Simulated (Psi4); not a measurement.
H₂O₄W (SMILES [O]=[W](=[O])([OH])[OH]), singlet, geometry from GFN2-xTB (such geometries of metal compounds can be far from the true shape) (core potentials on W).

The Psi4 input:
```
memory 2 GB

molecule {
0 1
  W     0.04245152    0.00010856    0.00617511
  O     1.16227353    0.78461633   -0.99567295
  O     0.83435974   -0.77951039    1.28610829
  O    -0.90205874   -1.26075159   -0.99386071
  H    -1.13046067   -2.02030589   -1.54734730
  O    -1.15412496    1.25549336    0.69476301
  H    -1.53454846    2.01349073    1.15968831
}

set basis def2-sv(p)

energy('b3lyp')
print_variables()
```

**Question.** What does this run give for the dipole moment, number of basis functions, nuclear repulsion energy?

**Answer.** 
```json
{
  "dipole_moment": "3.62 D",
  "number_of_basis_functions": "85",
  "nuclear_repulsion_energy": "224.2645 Eh"
}
```
